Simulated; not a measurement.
Question: Species: U23+. Configuration: [Kr] 4d10 4f14 5p6 5d1 6p2 (not the ground configuration). Method: Dirac Kohn-Sham, AM05, spin-unpolarised, spherical densities, finite nucleus; open shells are shared between the two j in proportion to 2j + 1; Fermi nuclear charge, rms radius 5.8571 fm; computed with a radial shooting solver on a logarithmic mesh with Libxc functionals.

Spin-orbit splittings of the eigenvalues, e(l+1/2) - e(l-1/2), with zeta = 2 splitting/(2l+1) and mean radii in bohr:

| shell | occ. | splitting (eV) | zeta (eV) | <r> j=l-1/2 | <r> j=l+1/2 |
|---|---|---|---|---|---|
| 2p | 6 | 3823 | 2549 | 0.04578 | 0.05599 |
| 3p | 6 | ? | ? | 0.1382 | 0.1565 |
| 3d | 10 | 179.5 | 71.82 | 0.1349 | 0.1403 |
| 4p | 6 | 233.2 | 155.5 | 0.3167 | 0.3523 |
| 4d | 10 | 43.38 | 17.35 | 0.3478 | 0.3582 |
| 4f | 14 | 11.55 | 3.300 | 0.3437 | 0.3486 |
| 5p | 6 | 67.30 | 44.87 | 0.6470 | 0.7042 |
| 5d | 1 | 12.12 | 4.847 | 0.7426 | 0.7585 |
| 5f | 0 | 2.953 | 0.8437 | 0.8276 | 0.8341 |
| 6p | 2 | 27.40 | 18.27 | 1.127 | 1.202 |
| 6d | 0 | 5.210 | 2.084 | 1.281 | 1.301 |
| 7p | 0 | 14.15 | 9.436 | 1.735 | 1.830 |

Estimate the 3p splitting.

Answer: 882.5 eV (zeta = 588.3 eV).

The run behind this took 0.19 s (wall time) on one thread (processor not recorded).
